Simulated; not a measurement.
Values are calculated unless marked as measured or tabulated.
Charge is removed step by step from the 7s1/2 level of neutral moscovium, starting from [Rn] 5f14 6d10 7s2 7p3. Level of theory: Dirac Kohn-Sham, PBEsol, spin-unpolarised, spherical densities, point nucleus; open shells fill j = l - 1/2 first (a radial shooting solver on a logarithmic mesh with Libxc functionals).

\begin{tabular}{lrrr}
removed (e) & E - E(0) (eV) & eigenvalue (eV) & E minus straight line (eV) \\ \hline
0 & 0.000 & -17.101 & 0.000 \\
0.1 & 1.752 & -17.944 & -0.401 \\
0.2 & 3.589 & -18.804 & -0.716 \\
0.3 & 5.513 & -19.681 & -0.944 \\
0.4 & 7.526 & -20.572 & -1.084 \\
0.5 & 9.628 & -21.476 & -1.135 \\
0.6 & 11.822 & -22.392 & -1.094 \\
0.7 & 14.107 & -23.318 & -0.961 \\
0.8 & 16.486 & -24.255 & -0.735 \\
0.9 & 18.958 & -25.202 & -0.415 \\
1 & 21.526 & -26.157 & 0.000 \\
\end{tabular}

Removing the whole electron costs 21.526 eV by Delta-SCF, against 17.101 eV from minus the eigenvalue at the starting occupation. Slater's transition state (half an electron removed) gives 21.476 eV. Integrating minus the eigenvalue over the occupation (Janak's theorem) gives 21.526 eV. The mean slope of the eigenvalue, de/dn, is 9.06 eV per electron.

Run times: 11 timed runs behind this took 0.35 to 0.59 s of wall time each (median 0.36 s), on one thread of Intel Xeon Platinum 8259CL. The hosts were shared, so the times are rough.
